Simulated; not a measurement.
Stepwise reaction of `C[N](C)[Ga]([F])[N](C)C` with water, as a gas-phase model of exchange steps in deposition or etching. ΔE in kJ/mol.

Isolated molecules relaxed with PBE0-D4/def2-TZVP; ΔE leaves out vibrations. CBS: MP2 limit from def2 TZ/QZ plus the TZ coupled-cluster correction, frozen cores. This one scheme is used for every species. DFT in def2-TZVPP. B3LYP here is the variant with VWN-RPA as its local correlation; programs differ in this. For Ga outer-core shells are correlated without core-valence functions, which leaves a few kJ/mol of doubt a bond. Scalar relativity is left out up to krypton. Each species was taken in one conformer, which may not be the lowest.

```csv
step,reaction,PBE-D4,B3LYP-D4,ωB97M-V,CCSD(T)/CBS
1,`C[N](C)[Ga]([F])[N](C)C` + H₂O → `C[N](C)[Ga]([OH])[F]` + `CNC`,-23.9,-24.2,-27.2,-18.8
2,`C[N](C)[Ga]([OH])[F]` + H₂O → `[OH][Ga]([OH])[F]` + `CNC`,-11.3,-11.0,-13.9,-5.4
```

Task: By hand: ΔE of the 2 steps together at CCSD(T)/CBS.

Result: (-18.8) + (-5.4) = -24.2 kJ/mol, or -12.1 kJ/mol a step.

In ΔE each step is higher than the one before. All are downhill at CCSD(T)/CBS. PBE-D4 differs from CCSD(T)/CBS by -5.9 to -5.1 kJ/mol a step. Only this route is followed, and other bonds may react first. Isolated molecules leave out the surface, adducts and barriers. Largest T1 diagnostic: 0.014.

Wall-clock times of runs on species here (3 to 20 atoms): PBE0-D4/def2-TZVPP single point (5 runs), 0.2 to 6 s each on 2 to 4 threads, plus one NVIDIA H100 GPU for 2 of the runs; PBE0-D4/def2-TZVP vibrational analysis (3 runs), 0.8 s to 1.8 min each on 2 threads. The processor was AMD EPYC 7R13 (where recorded). Some hosts and some GPUs were shared, and the program was a development build.
